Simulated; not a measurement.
Reactions of `[SiH3][O][Al]([O][SiH3])[O][SiH3]`.

Isolated molecules relaxed with PBE0-D4/def2-TZVP; ΔE leaves out vibrations. CCSD(T)/CBS is the MP2 limit (def2-TZVPP, def2-QZVPP) plus CCSD(T) − MP2 in def2-TZVPP, frozen cores. This one scheme is used for every species. Functionals use def2-TZVPP. Elements past krypton have def2 core potentials. For Ge, Mg, Te outer-core shells are correlated without core-valence functions, which leaves a few kJ/mol of doubt a bond. Scalar relativity is left out up to krypton. One conformer a species, not always the lowest.

```tsv
reaction	B2PLYP (eV)	ωB97M-V (eV)	CCSD(T)/CBS(def2) (eV)
`[SiH3][O][Al]([O][SiH3])[O][SiH3]` + H₂Te → `[SiH3][TeH]` + `[OH][Al]([O][SiH3])[O][SiH3]`	0.56	0.53	0.49
`[SiH3][O][Al]([O][SiH3])[O][SiH3]` + `OB(O)O[SiH3]` → `OB(O[SiH3])O[SiH3]` + `[OH][Al]([O][SiH3])[O][SiH3]`	0.36	0.32	0.33
`[SiH3][O][Al]([O][SiH3])[O][SiH3]` + `[OH][Mg][Cl]` → `[SiH3][O][Mg][Cl]` + `[OH][Al]([O][SiH3])[O][SiH3]`	-0.12	-0.11	-0.14
`[SiH3][O][Al]([O][SiH3])[O][SiH3]` + `[SiH3]P` → `[SiH3]P[SiH3]` + `[OH][Al]([O][SiH3])[O][SiH3]`	0.90	0.83	0.82
`[SiH3][O][Al]([O][SiH3])[O][SiH3]` + `OB(S)Cl` → `[SiH3]OB(S)Cl` + `[OH][Al]([O][SiH3])[O][SiH3]`	0.27	0.26	0.24
`[SiH3][O][Al]([O][SiH3])[O][SiH3]` + `NC([SiH3])S` → `NC([SiH3])S[SiH3]` + `[OH][Al]([O][SiH3])[O][SiH3]`	0.55	0.51	0.51
`[SiH3][O][Al]([O][SiH3])[O][SiH3]` + `[OH][GeH2][OH]` → `[OH][GeH]([OH])[SiH3]` + `[OH][Al]([O][SiH3])[O][SiH3]`	1.05	1.01	1.00
`[SiH3][O][Al]([O][SiH3])[O][SiH3]` + `F[SiH2]P` → `F[SiH2]P[SiH3]` + `[OH][Al]([O][SiH3])[O][SiH3]`	0.90	0.83	0.82
`[SiH3][O][Al]([O][SiH3])[O][SiH3]` + `OB(F)F` → `FB(F)O[SiH3]` + `[OH][Al]([O][SiH3])[O][SiH3]`	0.22	0.21	0.22
`[SiH3][O][Al]([O][SiH3])[O][SiH3]` + `F[CH2][AlH][SiH3]` → `F[CH]([SiH3])[AlH][SiH3]` + `[OH][Al]([O][SiH3])[O][SiH3]`	1.26	1.16	1.19
```

Largest T1 diagnostic: 0.013, for `[SiH3]P[SiH3]`.

Wall-clock times of runs on species here (3 to 16 atoms): PBE0-D4/def2-TZVPP single point (22 runs), 0.25 to 6 s each on 2 to 8 threads, plus one NVIDIA H100 GPU for 3 of the runs; PBE0-D4/def2-TZVP vibrational analysis (18 runs), 1.5 s to 3.6 min each on 2 to 8 threads, plus one NVIDIA H100 GPU for one of the runs. They ran on various AMD EPYC, Arm Neoverse and Intel Xeon processors (where recorded). Some hosts and some GPUs were shared, and the program was a development build.
